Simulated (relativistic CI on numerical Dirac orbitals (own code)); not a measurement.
**Pa³⁴⁺: computed level list**

Calculated at this level of theory: Dirac-Coulomb-Breit CI, separate exchange-only KLI orbitals for each configuration, model QED (radiative potential, 1s self-energy scaled to tabulated hydrogen-like ionisation energies), unscaled Slater integrals (own radial code, finite nucleus).

Configuration list (outside the closed core [Ar] 3d10): 4s2 4p6 4d10 4f11, 4s2 4p6 4d10 4f10 5s, 4s2 4p6 4d9 4f12, 4s2 4p6 4d10 4f9 5s2, 4s2 4p6 4d8 4f13, 4s2 4p6 4d10 4f10 5p, 4s2 4p5 4d10 4f12, 4s2 4p6 4d10 4f10 5d, 4s 4p6 4d10 4f12, 4s2 4p4 4d10 4f13, 4s2 4p5 4d9 4f13, 4p6 4d10 4f13, 4s 4p6 4d9 4f13, 4s 4p6 4d10 4f11 5s, 4s 4p5 4d10 4f13, 4s 4p6 4d10 4f11 6s. Levels of other configurations are missing.

The lowest level is 4s2 4p6 4d10 4f11 4I°_15/2, with 85 % of that term; Hund's rules for 4s2 4p6 4d10 4f11 give 4I° with J = 15/2, in agreement.

| No. | Configuration | Term | J | E (cm⁻¹) | % | Next component (%) | Lifetime (s) |
| --- | --- | --- | --- | --- | --- | --- | --- |
| 1 | 4s2 4p6 4d10 4f11 | 4I° | 15/2 | 0 | 85 | 14 2K° |  |
| 2 | 4s2 4p6 4d10 4f11 | 2G° | 9/2 | 34469 | 44 | 35 4F° |  |
| 3 | 4s2 4p6 4d10 4f11 | 2H° | 11/2 | 45582 | 54 | 31 4G° | 9.74e-01 |
| 4 | 4s2 4p6 4d10 4f11 | 2P° | 3/2 | 54558 | 38 | 33 2D° |  |
| 5 | 4s2 4p6 4d10 4f11 | 4I° | 13/2 | 79772 | 95 | 4 2K° | 5.88e-05 |
| 6 | 4s2 4p6 4d10 4f11 | 2D° | 5/2 | 91880 | 57 | 23 4F° | 1.26e-02 |
| 7 | 4s2 4p6 4d10 4f11 | 2H° | 9/2 | 110376 | 36 | 34 4F° | 9.71e-05 |
| 8 | 4s2 4p6 4d10 4f11 | 2F° | 7/2 | 110915 | 37 | 29 4F° | 1.59e-03 |
| 9 | 4s2 4p6 4d10 4f11 | 4G° | 11/2 | 119828 | 47 | 36 4I° | 1.53e-04 |
| 10 | 4s2 4p6 4d10 4f11 | 4F° | 7/2 | 123859 | 48 | 37 2G° | 7.76e-05 |
| 11 | 4s2 4p6 4d10 4f11 | 4S° | 3/2 | 127350 | 49 | 24 4F° | 1.07e-04 |
| 12 | 4s2 4p6 4d10 4f11 | 2K° | 15/2 | 133267 | 69 | 17 2L° | 9.29e-05 |
| 13 | 4s2 4p6 4d10 4f11 | 4G° | 9/2 | 142517 | 68 | 16 4F° | 7.69e-05 |
| 14 | 4s2 4p6 4d10 4f11 | 2D° | 5/2 | 152041 | 46 | 28 4F° | 1.68e-04 |
| 15 | 4s2 4p6 4d10 4f11 | 2P° | 1/2 | 157600 | 83 | 17 4D° | 1.14e-04 |
| 16 | 4s2 4p6 4d10 4f11 | 2I° | 13/2 | 164658 | 55 | 44 2K° | 4.20e-04 |
| 17 | 4s2 4p6 4d10 4f11 | 2H° | 11/2 | 172089 | 53 | 35 2I° | 1.06e-04 |
| 18 | 4s2 4p6 4d10 4f11 | 4D° | 3/2 | 173968 | 35 | 32 2D° | 7.89e-05 |
| 19 | 4s2 4p6 4d10 4f11 | 4G° | 5/2 | 177253 | 42 | 27 2F° | 1.04e-04 |
| 20 | 4s2 4p6 4d10 4f11 | 4D° | 7/2 | 177533 | 70 | 10 4G° | 1.47e-04 |
| 21 | 4s2 4p6 4d10 4f11 | 2L° | 17/2 | 180769 | 100 |  | 1.37e-03 |
| 22 | 4s2 4p6 4d10 4f11 | 4I° | 11/2 | 182051 | 41 | 25 2H° | 3.59e-05 |
| 23 | 4s2 4p6 4d10 4f11 | 4I° | 9/2 | 194616 | 43 | 21 4G° | 5.02e-05 |
| 24 | 4s2 4p6 4d10 4f11 | 2H° | 9/2 | 212729 | 69 | 27 2G° | 1.64e-04 |
| 25 | 4s2 4p6 4d10 4f11 | 2G° | 7/2 | 220183 | 52 | 35 4G° | 6.93e-05 |
| 26 | 4s2 4p6 4d10 4f11 | 2D° | 5/2 | 224250 | 41 | 39 4F° | 4.05e-05 |
| 27 | 4s2 4p6 4d10 4f11 | 2P° | 3/2 | 228560 | 29 | 24 4F° | 4.24e-05 |
| 28 | 4s2 4p6 4d10 4f11 | 2K° | 13/2 | 235849 | 52 | 44 2I° | 6.43e-05 |
| 29 | 4s2 4p6 4d10 4f11 | 2D° | 3/2 | 257877 | 40 | 26 4D° | 5.10e-05 |
| 30 | 4s2 4p6 4d10 4f11 | 2G° | 7/2 | 258692 | 72 | 17 4G° | 6.36e-05 |
| 31 | 4s2 4p6 4d10 4f11 | 2L° | 15/2 | 259592 | 82 | 17 2K° | 6.28e-05 |
| 32 | 4s2 4p6 4d10 4f11 | 4D° | 5/2 | 263608 | 42 | 24 4G° | 3.96e-05 |
| 33 | 4s2 4p6 4d10 4f11 | 4D° | 1/2 | 266474 | 83 | 17 2P° | 5.25e-05 |
| 34 | 4s2 4p6 4d10 4f11 | 2F° | 7/2 | 268271 | 62 | 13 2G° | 3.18e-05 |
| 35 | 4s2 4p6 4d10 4f11 | 2H° | 11/2 | 272411 | 52 | 44 2I° | 6.12e-05 |
| 36 | 4s2 4p6 4d10 4f11 | 2H° | 9/2 | 282957 | 45 | 25 2G° | 2.78e-05 |
| 37 | 4s2 4p6 4d10 4f11 | 2F° | 5/2 | 312659 | 81 | 13 2D° | 1.01e-04 |
| 38 | 4s2 4p6 4d10 4f11 | 2G° | 9/2 | 322215 | 74 | 21 2H° | 4.93e-05 |
| 39 | 4s2 4p6 4d10 4f11 | 2D° | 3/2 | 341808 | 59 | 18 4D° | 2.45e-05 |
| 40 | 4s2 4p6 4d10 4f11 | 2F° | 5/2 | 391421 | 74 | 11 4G° | 1.71e-05 |
| 41 | 4s2 4p6 4d10 4f11 | 2F° | 7/2 | 405468 | 88 | 9 2G° | 3.25e-05 |
| 42 | 4f10(5I) 5s | 6I | 17/2 | 1561582 | 67 | 28 4K | 2.70e-05 |
| 43 | 4f10(5I) 5s | 4I | 15/2 | 1581512 | 43 | 19 2K | 1.64e-06 |
| 44 | 4f10(3G) 5s | 4G | 11/2 | 1613866 | 46 | 26 6F | 6.08e-07 |
| 45 | 4f10(3P) 5s | 4P | 5/2 | 1626124 | 26 | 24 4D | 6.44e-07 |

Energies count from the lowest computed level; ° marks odd parity; lifetimes are radiative, by E1, M1, E2, M2 decay to levels of this space only; some are left blank where a channel outside the calculation adds to the decay or the decay crosses a small, uncertain gap. Percentages are summed over parent terms; the parents shown are those of the largest component, closed shells are left out there.

The mean weight of the leading LS term, summed over parents, in these 45 levels is 57 %, and that of the leading jj configuration (from the same eigenvectors) 89 %, so jj coupling describes them better and the LS labels are nominal.

At this charge energies of transitions that change n are usually good to better than 1 %, and those within a shell (Δn = 0) to a few per cent. Terms inside the open d or f shell come out 10 to 20 % too wide with unscaled integrals.

LS names give the leading component of a level, which can be under half, so a name can repeat, a term be missing and a line seem to break the LS rules.

Time and hardware: the run behind this took 1.4 s on one thread (processor not recorded).
